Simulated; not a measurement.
Consider the isomerisation: `C[SiH2][SiH](F)F` → `F[SiH2]C(F)[SiH3]`.

Calculated with an electronic-structure code (gas phase, PBE0-D4/def2-TZVP geometries, no zero-point term in ΔE). CCSD(T)/CBS is the MP2 limit (def2-TZVPP, def2-QZVPP) plus CCSD(T) − MP2 in def2-TZVPP, frozen cores. Functionals use def2-TZVPP. One conformer a species, not always the lowest.

`C[SiH2][SiH](F)F`:

```xyz
11

C    -0.057    1.661    0.485
Si    0.372    0.323   -0.753
Si   -0.208   -1.791    0.074
F     0.551   -2.047    1.456
F    -1.770   -1.821    0.405
H     0.477    1.502    1.424
H     0.214    2.646    0.098
H    -1.128    1.659    0.698
H     1.832    0.307   -1.051
H    -0.354    0.520   -2.039
H     0.073   -2.959   -0.797
```

`F[SiH2]C(F)[SiH3]`:

Z-matrix (Å, degrees):
```
Si
C 1 1.885
F 1 1.601 2 107.6
H 1 1.481 2 110.5 3 -118.3
H 1 1.482 2 110.5 3 118.5
Si 2 1.896 1 116.0 3 62.5
F 2 1.411 1 105.9 3 -176.2
H 2 1.098 1 109.2 3 -60.6
H 6 1.485 2 109.5 1 56.2
H 6 1.486 2 107.8 1 -63.3
H 6 1.484 2 109.7 1 176.7
```

Q: Is it downhill or uphill in electronic energy at CCSD(T)/CBS, and by how much? (An estimate is asked.)

A: Computed: Uphill: ΔE = +269.0 kJ/mol.

Q: What do these levels give: r2SCAN-D4, ωB97M-V, r2SCAN, MP2/def2-QZVPP, SCS-MP2/def2-QZVPP, CCSD/CBS(def2)? (Best estimate.)

A: Computed: r2SCAN-D4 268.3, ωB97M-V 258.0, r2SCAN 268.4, MP2/def2-QZVPP 275.8, SCS-MP2/def2-QZVPP 268.5, CCSD/CBS(def2) 270.0 kJ/mol.

Largest T1 diagnostic among the species: 0.012.

From PBE to PBE0 (25 % exact exchange), in def2-TZVPP and without D4, ΔE moves by +5.4 kJ/mol.

Wall-clock times of runs on species here (11 atoms): PBE0-D4/def2-TZVPP single point (2 runs), 1.4 to 3.3 s each; B97M-V/def2-TZVPP single point, 3 s; wB97M-V/def2-TZVPP single point (2 runs), 4.3 to 14 s each; PBE0-D4/def2-TZVP relaxation (2 runs), 9.5 to 26 s each; PBE0-D4/def2-TZVP vibrational analysis, 64 s; CCSD(T)/def2-TZVPP single point (2 runs), 55 s to 3.3 min each. They ran on 4 threads of AMD EPYC 9R45 or Arm Neoverse V1. The hosts were shared, so the times are rough. The program was a development build.
